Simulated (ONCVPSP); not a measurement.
**Plane-wave convergence, ONCV potential for neptunium (Np)**

| Property | Result |
| --- | --- |
| Element | neptunium (Np) |
| Generator | ONCVPSP 4.0.1 |
| Type | optimised norm-conserving Vanderbilt (ONCV) |
| Functional | PBE |
| Relativity | fully relativistic |
| Frozen core | [Xe] 4f14 5d10 |
| Valence charge | 15 |
| Reference configuration | 5f4 6s2 6p6 6d1 7s1.5 (charge +0.5) |
| Partial waves | 6s+7s: rc 2.50 bohr, ncon 4, nbas 8, qcut 4.6 1/bohr, 2 projectors; 6p: rc 2.00 bohr, ncon 4, nbas 8, qcut 4.2 1/bohr, 2 projectors, debl 3.3 Ha; 6d: rc 4.00 bohr, ncon 3, nbas 8, qcut 4.7 1/bohr, 2 projectors, debl 2.8 Ha; 5f: rc 1.80 bohr, ncon 3, nbas 8, qcut 8.8 1/bohr, 2 projectors, debl 1.2 Ha |
| Local potential | polynomial inside 1.55 bohr (lpopt 5, dvloc0 3 Ha) |
| Core correction | Teter function fitted to the true core (icmod 2), fcfact 0.45 |

Open shells are filled in proportion to 2j + 1.

Task: For each optimised wave give the share of its norm inside rc, the residual kinetic energy above qcut (Ha) and the cutoffs (Ha) for errors of 10, 1, 0.1 and 0.01 mHa per electron.

Result:

```
               wave  norm inside rc  residual KE  10 mHa  1 mHa  0.1 mHa  0.01 mHa
                 6s           0.977      1.1e-05     4.6    7.3      9.0      11.8
                 7s           0.118      2.8e-05     2.8    7.4      9.4      15.5
           6p j=3/2           0.643      3.1e-03     6.5   20.8     48.5      58.8
p projector 2 j=3/2           0.106      1.6e-02     9.5   24.1     58.2      67.0
           6p j=1/2           0.794      2.1e-03     4.5   17.1     48.5      59.9
p projector 2 j=1/2           0.138      1.2e-02     9.2   33.0     62.3      70.2
           6d j=5/2           0.785      4.9e-11     3.4    4.8      6.1       7.1
d projector 2 j=5/2           0.235      6.1e-07     6.2    8.2      9.0       9.8
           6d j=3/2           0.826      6.1e-11     3.7    5.1      6.4       7.5
d projector 2 j=3/2           0.243      5.2e-07     6.4    8.2      9.1       9.9
           5f j=7/2           0.769      9.3e-06    27.1   31.8     35.1      39.9
f projector 2 j=7/2           0.143      1.7e-05    26.8   32.1     36.0      40.6
           5f j=5/2           0.791      1.0e-05    27.4   32.0     35.3      40.1
f projector 2 j=5/2           0.139      1.9e-05    27.0   32.2     36.3      43.4
```

The occupied waves need 32 Ha and 49 Ha for 1 and 0.1 mHa. Note: no bound ghost flagged; GHOST(+) flagged for s at 42.5 eV, p3/2 at 166.7 eV, p1/2 at 178.6 eV.

The ONCVPSP run behind this took 14 s of wall time on one thread (processor not recorded).
